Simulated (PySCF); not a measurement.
CH8ClFSi3, SMILES C[Si@H](Cl)[Si@@H](F)[SiH3].

The structure is a stationary point at B3LYP-D3(BJ)/def2-SVP. The structure was generated by enumeration; whether it is a known compound was not checked. Other conformers were not sampled.

Two levels are set side by side: TDA-PBE/def2-SVPD (PySCF) and TDA-LC-ωPBE/def2-SVPD (PySCF). Vertical, same geometry. The lowest singlet is HOMO→LUMO 98 % with PBE and HOMO→LUMO 91 % with the other functional; states are paired by order. Differences are taken from unrounded values.

```
quantity                               TDA-LC-ωPBE  TDA-PBE  TDA-PBE minus TDA-LC-ωPBE
-------------------------------------  -----------  -------  -------------------------
lowest singlet excitation (eV)                5.82     4.93                      -0.89
lowest triplet excitation (TDA) (eV)          4.96     4.35                      -0.61
first bright state (f over 0.05) (eV)         6.95     5.92                      -1.04
its oscillator strength                       0.16     0.08                      -0.08
```

A lower first singlet is the usual sign of a functional without exact exchange. Differences between two approximate levels are no errors against the true value.

Rough cost on one machine, each run with all the roots and properties that it gave: TDA-LC-ωPBE against TDA-PBE about 4 times.
